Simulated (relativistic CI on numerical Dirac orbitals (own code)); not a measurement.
Calculated at this level of theory: Dirac-Coulomb-Breit CI, orbitals from a KLI potential per configuration, model QED (radiative potential, 1s self-energy scaled to tabulated hydrogen-like ionisation energies), unscaled Slater integrals (own radial code, finite nucleus).

CI space (outside the closed core [Ne]): 3s2.3p6.3d6, 3s2.3p5.3d7, 3s2.3p4.3d8, 3s.3p6.3d7, 3p6.3d8, 3s.3p5.3d8, 3s2.3p6.3d5.4s, 3s2.3p6.3d5.4p, 3s2.3p4.3d7.4s, 3s2.3p6.3d5.4d, 3s2.3p5.3d6.4s, 3s2.3p6.3d5.4f, 3s2.3p4.3d7.4p, 3s2.3p6.3d4.4s2, 3s2.3p5.3d6.4p, 3s2.3p4.3d7.4d, 3s2.3p6.3d4.4s.4p, 3s.3p5.3d7.4s, 3s2.3p6.3d5.5s, 3s2.3p5.3d5.4s2, 3s2.3p6.3d5.5p, 3s.3p6.3d6.4s, 3s2.3p6.3d5.5f, 3s.3p6.3d6.4p, 3p6.3d7.4s, 3s.3p6.3d5.4s2, 3s2.3p6.3d5.6s, 3p6.3d7.4p, 3p6.3d6.4s2. Levels of other configurations are missing.

At this charge energies of transitions that change n are usually good to better than 1 %, and those within a shell (Δn = 0) to a few per cent.

Outline of the computed level scheme of Ds LXXXVII. Lowest level of each configuration: 3s2.3p6.3d6 3F_4 at 0.00 eV; 3s2.3p5.3d7 5G°_6 at 995.88 eV.

Some strong electric-dipole decays among the lowest 45 levels: 3s2.3p5.3d7 3D°_3 → 3s2.3p6.3d6 3F_4 (1.2e+13 s⁻¹); 3s2.3p5.3d7 3F°_4 → 3s2.3p6.3d6 3F_4 (9.7e+12 s⁻¹); 3s2.3p5.3d7 3P°_1 → 3s2.3p6.3d6 3P_2 (8.1e+12 s⁻¹); 3s2.3p5.3d7 3P°_2 → 3s2.3p6.3d6 3P_2 (5.2e+12 s⁻¹); 3s2.3p5.3d7 3P°_1 → 3s2.3p6.3d6 3P_0 (5.2e+12 s⁻¹); 3s2.3p5.3d7 1P°_1 → 3s2.3p6.3d6 3P_2 (4.4e+12 s⁻¹); 3s2.3p5.3d7 3D°_3 → 3s2.3p6.3d6 3P_2 (3.1e+12 s⁻¹); 3s2.3p5.3d7 3G°_5 → 3s2.3p6.3d6 3F_4 (1.7e+12 s⁻¹).

LS names give the leading component of a level, which can be under half, so a name can repeat, a term be missing and a line seem to break the LS rules.

Cost: the calculation behind this took 10 s of wall time on one thread (processor not recorded).
